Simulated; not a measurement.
`B[SiH](F)CC` + `N[SiH2]F` → `BN[SiH2]F` + `CC[SiH2]F`  (cleavage of the B–Si bond)

Computed with an electronic-structure code on PBE0-D4/def2-TZVP structures; ΔE is electronic, products minus reactants. CCSD(T)/CBS is the MP2 limit (def2-TZVPP, def2-QZVPP) plus CCSD(T) − MP2 in def2-TZVPP, frozen cores. This one scheme is used for every species. Functionals use def2-TZVPP. B3LYP here is the variant with VWN-RPA as its local correlation; programs differ in this. One conformer a species, not always the lowest.

| level | ΔE (eV) |
| --- | --- |
| PBE0-D4 | -1.61 |
| ωB97X-V | -1.63 |
| B3LYP | -1.67 |
| SCS-MP2/def2-TZVPP | -1.73 |
| CCSD(T)/def2-TZVPP | -1.68 |
| MP2/def2-QZVPP | -1.73 |
| HF/CBS(def2) | -1.70 |
| CCSD/CBS(def2) | -1.64 |

(1) What does CCSD(T)/CBS give? (Best estimate.)

Largest T1 diagnostic among the species: 0.012.

Results:

(1) The calculation gave: -1.65 eV. The listed levels differ from it by 0.04, 0.02, -0.02, -0.08, -0.03, -0.08, -0.05, 0.01 eV.

CCSD(T)/CBS has its own doubt, a few kJ/mol and more with outer-core shells, so smaller differences from it don't rank the levels.

Wall-clock times of runs on species here: PBE0-D4/def2-TZVP vibrational analysis (3 runs), 43 s to 1.7 min each. They ran on 2 threads of AMD EPYC 7R13 or Arm Neoverse V2 (where recorded), plus one NVIDIA H100 GPU for one of the runs. Some shared hosts and GPUs; development build.
